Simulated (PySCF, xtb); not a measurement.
In(H)3(OH2) (H5InO), SMILES O.[InH3] (of its parts, which are bonded in the computed structure), neutral, multiplicity 1.

Harmonic wavenumbers (cm⁻¹) from GFN2-xTB run with xtb at its own minimum, in rising order: 65, 180, 204, 218, 369, 394, 558, 643, 654, 1458, 1511, 1631, 1664, 3524, 3537.

### Question
What does r2SCAN-D4/def2-TZVP in PySCF give at its own minimum? (The exact figures need the calculation; the answer reports its results.)

### Answer
82, 229, 257, 291, 424, 540, 598, 604, 645, 1622, 1762, 1770, 1808, 3764, 3866. Paired by order, the mean absolute difference is 116 cm⁻¹ and the zero-point energies are 23.7 and 26.1 kcal/mol.
